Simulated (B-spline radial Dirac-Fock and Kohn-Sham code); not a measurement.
Level of theory: Dirac-Fock ΔSCF + Breit + QED; an atomic code on a B-spline grid. Free atoms and ions in their tabulated ground configurations, energies from the vacuum level.

Problem. Order these levels by binding energy, lowest first.
A. Ho⁵⁺ 4f
B. Bk⁶⁺ 6s
C. Pt²⁺ 4f7/2
D. Bh⁵⁺ 6p1/2
E. Pt³⁺ 5p1/2
F. Ga²⁺ 3p3/2

Solution. A (80.85 eV), C (100.3 eV), E (112.9 eV), D (129.9 eV), F (136.4 eV), B (140.9 eV).

Values without a named source are computed, but for edge energies of neutral atoms, which are taken from tables.
